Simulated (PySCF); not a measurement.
Löwdin shares of the frontier orbitals

Compound: C₃H₈SSi.
Geometry (GFN2-xTB, Å), atoms numbered from 1 in this order:
```
atom  x, y, z in Å
C1    -0.5294    0.7715    0.9795
C2    -0.7207   -0.0083   -0.0728
C3    -2.0601   -0.5172   -0.4986
S4     0.5768   -0.5706   -1.1489
Si5    2.4294   -0.0464   -0.1990
H6    -1.3623    1.0765    1.5906
H7     0.4385    1.1345    1.2774
H8    -2.0964   -1.6002   -0.3860
H9    -2.2277   -0.2902   -1.5498
H10   -2.8498   -0.0684    0.0984
H11    2.5615    1.4055   -0.1525
H12    3.3976   -0.6568   -1.0926
H13    2.4382   -0.6295    1.1366
```

Theory: TDDFT PBE0/def2-SVPD, vertical, gas phase, core orbitals frozen in the response (PySCF 2.14.0, density-fitted response routines).

Kohn–Sham orbitals with the atoms that hold most of them (Löwdin shares over 4%, at most four atoms; ? is withheld):

```tsv
orbital	ε (eV)	atoms
LUMO+2	0.46	Si5 32%, S4 27%, H13 10%, H11 9%
LUMO+1	0.11	Si5 20%, S4 18%, C2 16%, C1 16%
LUMO	-0.01	?
HOMO	-6.54	S4 45%, C1 23%, C2 18%, Si5 5%
HOMO-1	-8.53	?
HOMO-2	-8.78	S4 53%, Si5 13%, C2 12%, C1 7%
HOMO-3	-9.78	S4 22%, C2 17%, Si5 16%, C3 14%
```

Which atoms hold the HOMO-1, and with what shares?

S4 (bonded to C and Si) 34%; C2 (bonded to 2 C and S) 21%; C1 (bonded to C and 2 H) 14%; Si5 (bonded to S and 3 H) 8%. By element: carbon 36% or more, sulfur 34%, silicon 8%.

Which atoms hold the LUMO, and with what shares?

Si5 (bonded to S and 3 H) 23%; S4 (bonded to C and Si) 16%; C2 (bonded to 2 C and S) 16%; C1 (bonded to C and 2 H) 14%. By element: carbon 31% or more, silicon 23%, sulfur 16%.

How does S1 compare with the orbital gap of 6.53 eV?

S1 is at 5.35 eV (f = 0.0091), 1.19 eV below the gap, made of HOMO→LUMO (62%), HOMO→LUMO+1 (29%). Without the coupling terms of the response equations the lowest excitation would equal the gap.

Next come S2 at 5.67 eV (f 0.0036), HOMO→LUMO+2 (69%), HOMO→LUMO+3 (16%), HOMO→LUMO+1 (13%); S3 at 5.80 eV (f 0.163), HOMO→LUMO+1 (54%), HOMO→LUMO (34%); S4 at 6.13 eV (f 0.0007), HOMO→LUMO+3 (76%), HOMO→LUMO+2 (21%); S5 at 6.65 eV (f 0.0087), HOMO→LUMO+5 (75%), HOMO→LUMO+4 (17%).

The run took 21 s of wall time on an Intel Xeon Platinum 8259CL at 2.50 GHz with one thread, on a shared host, and the process peaked at 0.73 GiB of memory.

One conformer stands for the species.
